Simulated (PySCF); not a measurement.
C₄H₁₀N, SMILES CC(C)(C)[NH], multiplicity 2.

Coordinates come from a B3LYP-D3(BJ)/def2-SVP optimisation. The isomer is the one that the SMILES or the coordinates give; other isomers of the formula were not compared. Other conformers were not sampled.

Two levels are set side by side: PBE/def2-TZVP (PySCF) and PBE0/def2-TZVP (PySCF). Same geometry, gas phase. Differences are taken from unrounded values.

```csv
quantity,PBE0
α-spin orbital gap (eV),8.52
β-spin orbital gap (eV),5.45
dipole moment (D),1.89
mean polarisability (bohr³),58.3
```

Q: What does PBE give, and how far is it from PBE0? (The exact figures need the calculation; the answer reports its results.)

A: 
```json
[
 {"quantity": "α-spin orbital gap (eV)", "PBE": "6.06", "PBE minus PBE0": "-2.46"},
 {"quantity": "β-spin orbital gap (eV)", "PBE": "2.41", "PBE minus PBE0": "-3.04"},
 {"quantity": "dipole moment (D)", "PBE": "1.91", "PBE minus PBE0": "0.02"},
 {"quantity": "mean polarisability (bohr³)", "PBE": "60.7", "PBE minus PBE0": "2.4"}
]
```

PBE's more diffuse valence density responds more strongly to a field. Differences between two approximate levels are no errors against the true value.

Rough cost on one machine, each run with all the roots and properties that it gave: PBE0 against PBE within a factor of 2.
